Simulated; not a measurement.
The numbers below are computed, except where a source is named.
Species: the californium ion Cf+. Configuration: [Xe] 4f14 5d10 5f10 6s1.5 6p6 7s1 6f0.5 (fractional occupations, a model configuration). Code: a radial shooting solver on a logarithmic mesh with Libxc functionals. Model: scalar-relativistic Kohn-Sham, BLYP, spin-polarised, spherical densities, finite nucleus; open shells are filled with parallel spins first (spin-orbit coupling, left out, can overturn this in heavy ions); Fermi nuclear charge, rms radius 5.84 fm (estimated from 0.836 A^(1/3) + 0.57 fm).

Normalised radial functions P(r) = r R(r), r in bohr:

| r | 5f down |
|---|---|
| 0.0007287 | 0.0000 |
| 0.001226 | 0.0000 |
| 0.002078 | 0.0000 |
| 0.003524 | 0.0000 |
| 0.005927 | 0.0000 |
| 0.01005 | 0.0002 |
| 0.0169 | 0.0013 |
| 0.02866 | 0.0075 |
| 0.04859 | 0.0380 |
| 0.08174 | 0.1468 |
| 0.1386 | 0.3849 |
| 0.235 | 0.4977 |
| 0.3952 | -0.0468 |
| 0.6701 | -0.8670 |
| 1.127 | -0.8934 |
| 1.911 | -0.4413 |
| 3.24 | -0.1245 |
| 5.451 | -0.0164 |
| 9.242 | -0.0005 |
| 15.67 | 0.0000 |
| 26.36 | 0.0000 |

5f down: eigenvalue -13.730 eV, 1 radial node at r = 0.384 bohr, <r> = 1.18 bohr, 90 % of the charge inside 1.92 bohr.

Run time: the run behind this took 0.46 s of wall time on one thread (processor not recorded).
